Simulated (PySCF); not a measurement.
CH7ClOSi3, SMILES Cl[Si@@H]1OC[SiH2][SiH2]1.

Geometry: PBE0-D3(BJ)/def2-SVP. The structure was generated by enumeration; whether it is a known compound was not checked. Other conformers were not sampled.

Two levels are set side by side: TDA-PBE/def2-SVPD (PySCF) and TDA-CAM-B3LYP/def2-SVPD (PySCF). Vertical, same geometry. The lowest singlet is HOMO→LUMO 94 % with PBE and HOMO→LUMO+1 55 %, HOMO→LUMO 40 % with the other functional; states are paired by order. Differences are taken from unrounded values.

```
quantity                               TDA-PBE
-------------------------------------  -------
lowest singlet excitation (eV)            4.98
lowest triplet excitation (TDA) (eV)      4.60
first bright state (f over 0.05) (eV)     5.66
its oscillator strength                   0.07
```

### Question
These are the TDA-PBE values. What does TDA-CAM-B3LYP give? (Estimate from the structure and the level; the computed values follow.)

### Answer

```json
[
 {"quantity": "lowest singlet excitation (eV)", "TDA-CAM-B3LYP": "5.66", "TDA-PBE minus TDA-CAM-B3LYP": "-0.69"},
 {"quantity": "lowest triplet excitation (TDA) (eV)", "TDA-CAM-B3LYP": "5.17", "TDA-PBE minus TDA-CAM-B3LYP": "-0.57"},
 {"quantity": "first bright state (f over 0.05) (eV)", "TDA-CAM-B3LYP": "6.17", "TDA-PBE minus TDA-CAM-B3LYP": "-0.51"},
 {"quantity": "its oscillator strength", "TDA-CAM-B3LYP": "0.15", "TDA-PBE minus TDA-CAM-B3LYP": "-0.08"}
]
```

A lower first singlet is the usual sign of a functional without exact exchange. Differences between two approximate levels are no errors against the true value.

Rough cost on one machine, each run with all the roots and properties that it gave: TDA-CAM-B3LYP against TDA-PBE about 6 times.
